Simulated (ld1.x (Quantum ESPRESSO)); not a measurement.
Tb (Z = 65): TM pseudisation with LDA (PZ), scalar-relativistic reference atom.

ld1.x (Quantum ESPRESSO) 7.5 was run on this input:

```
&input
   title='Tb', zed=65., rel=1, dft='PZ', iswitch=3,
   config='[Xe] 4f9 5d1 6s1 6p0',
   nld=4, rlderiv=4.35, eminld=-5.0, emaxld=5.0, deld=0.02
 /
 &inputp
   pseudotype=2, tm=.true., lloc=-1, rcloc=3.15,
   nlcc=.true., new_core_ps=.true.,
   file_pseudopw='Tb.UPF', file_wfcaegen='ae.wfc', file_wfcncgen='nc.wfc', file_beta='beta', file_chi='chi'
 /
4
5S  1  0   2.00   0.00  2.25  2.25  0.0
5P  2  1   6.00   0.00  2.10  2.10  0.0
5D  3  2   1.00   0.00  4.00  4.00  0.0
4F  4  3   9.00   0.00  1.10  1.10  0.0
 &test
   configts(1)='4f9 5s2 5p6 5d1 6s1 6p0'
 /
```

Command:

```bash
ld1.x < Tb.in > Tb.out
```

Output (shortened: banner, matrices, multipoles, cross overlaps and the repeated all-electron block are left out):

```
[... start of the log left out ...]
      Matching radius rcloc =   3.1500

      Local pseudo, rcloc= 3.160 Estimated cut-off energy=     2.44 Ry

      Computing core charge for nlcc:

       r > 0.79 : true rho core
      Core charge pseudized with two Bessel functions
      Integrated core pseudo-charge :  27.58

      Wfc   5S  rcut= 2.227  Using Troullier-Martins method

      Wfc   5P  rcut= 2.118  Using Troullier-Martins method

      Wfc   5D  rcut= 3.958  Using Troullier-Martins method

      Wfc   4F  rcut= 1.106  Using Troullier-Martins method

     ------------------- End of pseudopotential generation -------------------

     Computing logarithmic derivative in   4.34655

       Warning: n=4, l=3 expected 0 nodes, found 1
       Setting wfc to zero for this iteration
       (This warning will only be printed once per wavefunction)

       Warning: n=1, l=0 expected 0 nodes, found 1
       Setting wfc to zero for this iteration
       (This warning will only be printed once per wavefunction)

 %%%%%%%%%%%%%%%%%%%%%%%%%%%%%%%%%%%%%%%%%%%%%%%%%%%%%%%%%%%%%%%%%%%%%%%%%%%%%%
     Error in routine run_pseudo (1):
     Errors in PS-KS equation
 %%%%%%%%%%%%%%%%%%%%%%%%%%%%%%%%%%%%%%%%%%%%%%%%%%%%%%%%%%%%%%%%%%%%%%%%%%%%%%

     stopping ...
```

The run stopped because the pseudo-atom solver did not find the valence states with the expected number of nodes, which is the usual sign of a ghost state.

The run took about 0.51 s on one core of a shared server CPU.
